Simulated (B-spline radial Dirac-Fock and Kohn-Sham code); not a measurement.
Core and valence levels of Rn⁸⁴⁺

System: radon as Rn⁸⁴⁺ in the configuration 1s2; nuclear rms radius 5.6915 fm (A = 222).

The computed values come from a B-spline atomic structure program: multi-electron Dirac-Fock with separately optimised hole states, Breit and Lamb-shift corrections added in first order. The model has no electron correlation. Energies are counted from the vacuum level.

All terms are in eV, carry their sign (relaxation lowers the binding energy) and add up to the binding energy; ⟨r⟩ is the mean radius of the orbital in the initial state.

| subshell | −ε (Koopmans) | relaxation | Gaunt | retardation | self-energy | vacuum polarisation | binding energy | ⟨r⟩ (bohr) |
| --- | --- | --- | --- | --- | --- | --- | --- | --- |
| K (1s) | 111310.6 | -2.30 | -262.15 | 0.00 | -267.04 | 60.52 | 110839.7 | 0.015 |

For the deepest level, K (1s), the Breit terms make up -0.237 % of the binding energy, QED -0.186 % and orbital relaxation -0.002 %.

Going to the tabulated ground configuration of the next ion removes an electron from K (1s), computed at 110839.7 eV. NIST lists 110846.3 ± 0.5 eV as the ionisation energy of this species (theoretical), +6.64 eV from the computed value.
